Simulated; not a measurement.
Results of a calculation; reference values are marked as such.
As VIII, configuration [Ar] 3d8. Code: a radial shooting solver on a logarithmic mesh with Libxc functionals. Model: scalar-relativistic Kohn-Sham, PBEsol, spin-polarised, spherical densities, point nucleus; open shells are filled with parallel spins first.

Normalised radial functions P(r) = r R(r), r in bohr:

r	2p down	3d up	3d down
0.001523	0.0030	0.0000	0.0000
0.001967	0.0048	0.0000	0.0000
0.002541	0.0077	0.0000	0.0000
0.003256	0.0121	0.0000	0.0000
0.004207	0.0194	0.0000	0.0000
0.005434	0.0310	0.0001	0.0001
0.007019	0.0495	0.0002	0.0002
0.008995	0.0775	0.0004	0.0004
0.01162	0.1222	0.0008	0.0008
0.01501	0.1906	0.0017	0.0017
0.01939	0.2931	0.0035	0.0034
0.02504	0.4424	0.0070	0.0069
0.03209	0.6439	0.0135	0.0135
0.04146	0.9196	0.0264	0.0262
0.05355	1.2615	0.0501	0.0499
0.06917	1.6443	0.0924	0.0919
0.08864	1.9987	0.1610	0.1602
0.1145	2.2573	0.2728	0.2714
0.1479	2.3025	0.4365	0.4342
0.1911	2.0673	0.6524	0.6487
0.2468	1.5826	0.8988	0.8934
0.3163	1.0114	1.1200	1.1129
0.4086	0.5003	1.2619	1.2549
0.5278	0.1823	1.2544	1.2501
0.6817	0.0454	1.0840	1.0843
0.8736	0.0075	0.8081	0.8128
1.128	0.0006	0.4927	0.5002
1.458	0.0000	0.2348	0.2418
1.883	0.0000	0.0813	0.0852
2.432	0.0000	0.0183	0.0197
3.117	0.0000	0.0026	0.0028
4.026	0.0000	0.0002	0.0002

2p down: eigenvalue -1439.7 eV, 0 radial nodes, <r> = 0.177 bohr, 90 % of the charge inside 0.289 bohr. 3d up: eigenvalue -169.15 eV, 0 radial nodes, <r> = 0.608 bohr, 90 % of the charge inside 0.987 bohr. 3d down: eigenvalue -165.89 eV, 0 radial nodes, <r> = 0.613 bohr, 90 % of the charge inside 0.996 bohr.

Run time: the calculation behind this took 0.14 s of wall time on one thread (processor not recorded).
